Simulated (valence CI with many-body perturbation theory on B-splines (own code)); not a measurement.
# Sensitivity of CI+MBPT for Pd⁴¹⁺

Computed by relativistic CI+MBPT: three valence electrons over a frozen Dirac-Fock core [He], radial functions for each j: 6 s, 6 p, 5 d, 3 f, 1 g, with the one-electron correlation potential Σ1 (screened to all orders), the two-electron term Σ2, the three-electron term Σ3, Breit, model QED; selected single and double excitations, second order for the rest, scaled by the run's own slope (own B-spline code, finite nucleus).

No measured spectrum was set against this ion. As an estimate, large intervals hold to a few tenths of a per cent, small ones and those within an open d or f shell to about a per cent.

The reference run has the lowest level (2s^2 2p1/2) J=1/2 and an ionisation energy of 6470.95 eV. Its largest variational space holds 4177 state functions.

Levels are named by their leading jj configuration (3d3/2^4 stands for four electrons in 3d with j = 3/2), which in mixed levels can hold well under half, so a name can repeat and another be missing. Letters in brackets count levels of one name in rising energy.

Changed runs:
A. orbitals per symmetry with explicit Σ2 and valence Breit (the others get mean screening factors) 5 → 2
B. three-electron term on → off
C. scale of Σ1 1 → 1.1
D. correlating orbitals by l 3 3 3 2 1 → 0 0 0 0 0 (bad on purpose)

Excitation energies of the reference run in cm⁻¹, and shifts in cm⁻¹:

```
                     Level  Reference      A       B       C      D
        (2s 2p1/2^2) J=1/2    1031420   +208     +53    -182   -719
        (2s^2 2p3/2) J=3/2    1432960    -15     +16     +50   -266
(2s 2p1/2 2p3/2) J=3/2 [a]    2161180   -8.1    -106    -132  -3576
    (2s 2p1/2 2p3/2) J=5/2    2373920    -87     +52    -131   -754
(2s 2p1/2 2p3/2) J=3/2 [b]    2713980   +140    +317    -131  +3746
    (2s 2p1/2 2p3/2) J=1/2    2740030   +163    +360    -134  +3665
        (2s 2p3/2^2) J=5/2    3744220   +0.8     +87     -80   -746
     (2p1/2^2 2p3/2) J=3/2    3851460   +416    +391    -312  +3860
        (2s 2p3/2^2) J=1/2    4235190   +559    +440     -78  +3684
        (2s 2p3/2^2) J=3/2    4244490   +152    +399     -80  +4552
     (2p1/2 2p3/2^2) J=3/2    5083780   +204    +354    -266   +987
     (2p1/2 2p3/2^2) J=5/2    5221680   +103    +352    -265  +4424
    Ionisation energy (eV)    6470.95  -0.03  +0.044  +0.038  -0.64
```

Timing: 5 timed runs behind this took 1.3 to 4.7 s of wall time each (median 4.3 s), on one thread of Intel Xeon 6975P-C (Granite Rapids). The hosts were shared with other jobs.
